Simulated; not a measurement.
`C[SiH2]CF` + `Cl[SiH]1BCO1` → `C[SiH](Cl)CF` + `B1CO[SiH2]1`  (redistribution)

Isolated molecules relaxed with PBE0-D4/def2-TZVP; ΔE leaves out vibrations. CCSD(T)/CBS is the MP2 limit (def2-TZVPP, def2-QZVPP) plus CCSD(T) − MP2 in def2-TZVPP, frozen cores. Functionals use def2-TZVPP. B3LYP here is the variant with VWN-RPA as its local correlation; programs differ in this. Each species was taken in one conformer, which may not be the lowest.

| level | ΔE (kcal/mol) | difference from CCSD(T)/CBS |
| --- | --- | --- |
| PBE-D4 | 1.2 | 0.3 |
| r2SCAN-D4 | 1.0 | 0.1 |
| PBE0-D4 | 0.9 | 0.0 |
| B3LYP-D4 | 1.0 | 0.1 |
| ωB97M-V | 0.8 | -0.1 |
| B2PLYP | 1.1 | 0.2 |
| PBE | 1.3 | 0.4 |
| r2SCAN | 1.0 | 0.1 |
| MP2/def2-TZVPP | 0.9 | 0.0 |
| SCS-MP2/def2-TZVPP | 0.9 | 0.0 |
| CCSD/def2-TZVPP | 0.9 | 0.0 |
| CCSD(T)/def2-TZVPP | 1.0 | 0.1 |
| HF/def2-QZVPP | 0.6 | -0.3 |
| MP2/def2-QZVPP | 0.8 | -0.1 |
| SCS-MP2/def2-QZVPP | 0.8 | -0.1 |
| MP2/CBS(def2) | 0.8 | -0.1 |
| CCSD(T)/CBS | 0.9 | 0 |

Largest T1 diagnostic among the species: 0.013.

CCSD(T)/CBS has its own doubt, a few kJ/mol and more with outer-core shells, so smaller differences from it don't rank the levels.

Wall-clock times of runs on species here (9 to 11 atoms): PBE-D4/def2-TZVPP single point (4 runs), 2.4 to 3.5 s each on 2 to 4 threads; PBE0-D4/def2-TZVP vibrational analysis (2 runs), 2 to 3.1 min each on 2 threads. They ran on Arm Neoverse V1 or Intel Xeon 6975P-C. The hosts were shared, so the times are rough. The program was a development build.
